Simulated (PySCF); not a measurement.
A species of formula C3H16Si4 has this rotational fingerprint, computed with PBE0-D3(BJ)/def2-SVP geometry optimisation, gas phase (PySCF 2.14.0):

```
Rotational constants : A = 1159, B = 723.4, C = 588.6 MHz
Dipole components    : |μa| = 0.65 D, |μb| = 0.68 D, |μc| = 1.05 D
Inertial defect      : -276.04 u·Å²
κ                    : -0.53
```

Problem. Which structure is it? (One computed conformer of each.)
A. `[CH3:1][CH2:2][SiH2:3][Si@@H:4]([SiH3:5])[SiH2:6][CH3:7]` with C1–C2–Si3–Si4 180°, C2–Si3–Si4–Si5 -41°, Si3–Si4–Si6–C7 -52°
B. `CC(C)[Si]([SiH3])([SiH3])[SiH3]`
C. `[CH3:1][CH2:2][CH2:3][SiH2:4][SiH:5]([SiH3:6])[SiH3:7]` with C1–C2–C3–Si4 179°, C2–C3–Si4–Si5 -179°, C3–Si4–Si5–Si6 61°

Solution. A. It is CC[SiH2][Si@@H]([SiH3])[SiH2]C, an asymmetric top, point group C1. The candidates at the same level (rigid rotor, commonest isotopes):

| SMILES | A (MHz) | B (MHz) | C (MHz) | μa (D) | μb (D) | μc (D) | Δ (u·Å²) | point group | rotor |
| --- | --- | --- | --- | --- | --- | --- | --- | --- | --- |
| CC[SiH2][Si@@H]([SiH3])[SiH2]C | 1159 | 723.4 | 588.6 | 0.65 | 0.68 | 1.05 | -276.04 | C1 | asymmetric top |
| CCC[SiH2][SiH]([SiH3])[SiH3] | 1784 | 470.1 | 392.0 | 1.10 | 0.14 | 0.27 | -69.15 | C1 | asymmetric top |
| CC(C)[Si]([SiH3])([SiH3])[SiH3] | 966.9 | 887.4 | 798.3 | 1.14 | 0.00 | 0.58 | -459.13 | – | asymmetric top |

`CCC[SiH2][SiH]([SiH3])[SiH3]` has A 54 % too high; `CC(C)[Si]([SiH3])([SiH3])[SiH3]` has C 36 % too high. No structure here is proved a minimum.

Time and hardware: 3 timed runs behind this (PBE0-D3(BJ)/def2-SVP geometry optimisation; inputs of 23 atoms) needed 2.9 to 7.6 min of wall time each, on one thread of Arm Neoverse N1. The hosts were shared with other jobs, which can slow a run.
